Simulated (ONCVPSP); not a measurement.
**LDA (Perdew-Zunger) ONCV dataset for Lr (Z = 103), fully relativistic all-electron reference.**

* Element: Lr (Z = 103)
* Generator: ONCVPSP 4.0.1
* Type: optimised norm-conserving Vanderbilt (ONCV)
* Functional: LDA (Perdew-Zunger)
* Relativity: fully relativistic
* Frozen core: [Xe] 4f14 5d10 6s2
* Valence charge: 23
* Reference configuration: 5f14 6p6 7s2 7p1
* Partial waves: 7s: rc 2.70 bohr, ncon 4, nbas 7, qcut 2.1 1/bohr, 2 projectors, debl 0.6 Ha; 6p+7p: rc 2.50 bohr, ncon 4, nbas 7, qcut 6.6 1/bohr, 3 projectors, debl 3 Ha; d scattering state at 0.16 Ha: rc 2.80 bohr, ncon 3, nbas 8, qcut 3.4 1/bohr, 2 projectors, debl 2.7 Ha; 5f: rc 1.05 bohr, ncon 4, nbas 8, qcut 16.1 1/bohr, 2 projectors, debl 2.4 Ha
* Local potential: polynomial inside 0.75 bohr (lpopt 5, dvloc0 2 Ha)
* Core correction: Teter function, fcfact 2.75, rcfact 1.65

Open shells are filled in proportion to 2j + 1.

In the d channel the program set the typed energies aside and used 0.050, 2.750 Ha (j = l + 1/2; the other j can differ).

- Cutoffs needed: 98 Ha and 111 Ha (the cutoffs (Ha) at which the residual kinetic energy of the hardest occupied pseudo-wave falls to 1 and 0.1 mHa per electron)
- Ghost test: ghosts flagged at negative energy: s at -838.3 eV, s at -267.0 eV, p3/2 at -327.2 eV, d5/2 at -229.1 eV, p1/2 at -214.7 eV and 1 more; GHOST(+) flagged for s at 43.3 eV; a true bound ghost makes a file unfit for plane-wave use
- Configuration tests: 1 of 4 tests not solved or not reliable
- rms error of d²Exc/dni dnj: 5.33 mHa without and 2.71 mHa with the model core

Time and hardware: the ONCVPSP run behind this took 8 s on one thread (processor not recorded).
